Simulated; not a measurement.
Molecular dynamics of N

Input:

```yaml
accuracy: low
crystal:
  lattice:
    - [8.556259, 0.0, 0.0]
    - [0.0, 8.556259, 0.0]
    - [0.0, 0.0, 8.556259]
  atoms:
    - { symbol: "N", position: [0.07038259, 0.57743344, 0.62816503] }
    - { symbol: "N", position: [0.14911351, 0.67903571, 0.6165562] }
    - { symbol: "N", position: [0.76267247, 0.34330532, 0.73084464] }
    - { symbol: "N", position: [0.72223418, 0.23706705, 0.67029116] }
    - { symbol: "N", position: [0.37194474, 0.61413843, 0.93620535] }
    - { symbol: "N", position: [0.44572486, 0.54272744, 0.85845797] }
    - { symbol: "N", position: [0.40112352, 0.88057283, 0.29958018] }
    - { symbol: "N", position: [0.3129929, 0.78670716, 0.29585428] }
    - { symbol: "N", position: [0.12512959, 0.17323974, 0.63057882] }
    - { symbol: "N", position: [0.18475416, 0.11564319, 0.5319598] }
    - { symbol: "N", position: [0.60627531, 0.9189212, 0.97677856] }
    - { symbol: "N", position: [0.58262943, 1.04465116, 0.96052036] }
    - { symbol: "N", position: [0.84717582, 0.01306113, 0.34162877] }
    - { symbol: "N", position: [0.76640851, 0.10771901, 0.30834259] }
    - { symbol: "N", position: [1.05081803, 0.88751889, 1.0131589] }
    - { symbol: "N", position: [1.00293923, 0.90504838, 0.89473194] }
    - { symbol: "N", position: [0.09961339, 0.27708676, 0.10769132] }
    - { symbol: "N", position: [0.18277922, 0.27215125, 0.00946484] }
    - { symbol: "N", position: [0.74377694, 0.47457954, 0.10899069] }
    - { symbol: "N", position: [0.82389579, 0.57512538, 0.10123063] }
    - { symbol: "N", position: [0.44223701, 0.38714488, 0.42934631] }
    - { symbol: "N", position: [0.41801235, 0.40727932, 0.30446317] }
    - { symbol: "N", position: [0.69494945, 0.75381614, 0.61866588] }
    - { symbol: "N", position: [0.68937192, 0.68449934, 0.51021632] }
basis:
  ecutwfc: 420.0
kpoints:
  mp_grid: { grid: [1, 1, 1] }
hamiltonian:
  xc: pbe
  dispersion: d3bj
scf:
  occupations: { method: fermi_dirac, width: 0.05 }
  lower_state_search: "off"
md:
  timestep: 1
  n_steps: 300
  ensemble: nvt_langevin
  temperature: 300.0
  initial_velocities: maxwell_boltzmann
  seed: 214036
  friction: 0.02
```

Run as:

```bash
$ dft run input.yaml --threads 1 --pin off --max-ram 3072MiB --backend cpu --events-out ev --progress --plain --runs-dir out
```

It starts from a partly relaxed structure (largest force component 0.25 eV/Å).

Output, in part (step lines):

```
md step     0: t =     0.00 fs  T =   287.5 K  F+E_penalty+E_count = -9217.44127526 eV  E_kin = 0.891894 eV  (9 SCF iters)
md step     1: t =     1.00 fs  T =   292.6 K  F+E_penalty+E_count = -9217.42568279 eV  E_kin = 0.907625 eV  (8 SCF iters)
md step     2: t =     2.00 fs  T =   292.0 K  F+E_penalty+E_count = -9217.37792002 eV  E_kin = 0.905933 eV  (8 SCF iters)
md step     3: t =     3.00 fs  T =   280.1 K  F+E_penalty+E_count = -9217.32910539 eV  E_kin = 0.869012 eV  (8 SCF iters)
md step     4: t =     4.00 fs  T =   282.3 K  F+E_penalty+E_count = -9217.32183623 eV  E_kin = 0.875744 eV  (8 SCF iters)
md step     5: t =     5.00 fs  T =   280.7 K  F+E_penalty+E_count = -9217.35602495 eV  E_kin = 0.870814 eV  (6 SCF iters)
md step     6: t =     6.00 fs  T =   303.1 K  F+E_penalty+E_count = -9217.40048939 eV  E_kin = 0.940170 eV  (6 SCF iters)
md step     7: t =     7.00 fs  T =   303.0 K  F+E_penalty+E_count = -9217.41572851 eV  E_kin = 0.939940 eV  (6 SCF iters)
[... lines left out ...]
md step   300: t =   300.00 fs  T =   282.8 K  F+E_penalty+E_count = -9217.05643863 eV  E_kin = 0.877355 eV  (9 SCF iters)
```

The steps, from the saved trajectory:

| time (fs) | T (K) | potential energy less start (eV) |
| --- | --- | --- |
| 0.0 | 288 | 0.000 |
| 10.0 | 330 | 0.122 |
| 20.0 | 277 | 0.090 |
| 30.0 | 254 | 0.156 |
| 40.0 | 355 | 0.230 |
| 50.0 | 273 | 0.266 |
| 60.0 | 296 | 0.325 |
| 70.0 | 251 | 0.355 |
| 80.0 | 265 | 0.408 |
| 90.0 | 258 | 0.375 |
| 100.0 | 214 | 0.415 |
| 110.0 | 216 | 0.398 |
| 120.0 | 210 | 0.474 |
| 130.0 | 259 | 0.491 |
| 140.0 | 221 | 0.529 |
| 150.0 | 234 | 0.670 |
| 160.0 | 365 | 0.486 |
| 170.0 | 326 | 0.690 |
| 180.0 | 399 | 0.553 |
| 190.0 | 362 | 0.444 |
| 200.0 | 273 | 0.567 |
| 210.0 | 301 | 0.374 |
| 220.0 | 265 | 0.404 |
| 230.0 | 236 | 0.393 |
| 240.0 | 311 | 0.400 |
| 250.0 | 280 | 0.407 |
| 260.0 | 287 | 0.429 |
| 270.0 | 285 | 0.427 |
| 280.0 | 266 | 0.455 |
| 290.0 | 269 | 0.341 |
| 300.0 | 283 | 0.385 |

All steps were run. A run of 0.3 ps of so small a system gives no equilibrium averages. Limits of this set-up: coarse k mesh, low accuracy level.

Mean squared displacements from the first frame to the last, about the centre of mass: N 0.58 Å².

Last frame:

```xyz
24
Lattice="8.5563 0.0000 0.0000 0.0000 8.5563 0.0000 0.0000 0.0000 8.5563" Properties=species:S:1:pos:R:3
N 1.371 5.011 5.499
N 1.638 5.382 4.476
N 6.319 2.707 5.802
N 6.606 1.824 6.372
N 3.317 5.224 7.904
N 4.041 4.432 8.137
N 3.572 8.316 3.063
N 3.762 7.243 3.020
N 1.561 1.590 5.633
N 1.823 1.835 4.586
N 5.330 7.821 8.505
N 4.642 8.406 7.856
N 7.743 0.788 3.250
N 6.956 0.845 2.491
N 9.339 7.776 8.259
N 8.974 7.590 7.252
N 0.693 2.324 0.411
N 1.601 2.603 -0.172
N 6.569 4.899 1.768
N 6.490 4.414 0.781
N 4.172 4.018 3.122
N 3.353 3.676 2.462
N 5.931 5.910 5.549
N 5.664 6.967 5.408
```

Run time: 14 min on 1 thread of Arm Neoverse V2 (shared host), peak memory 0.54 GiB.
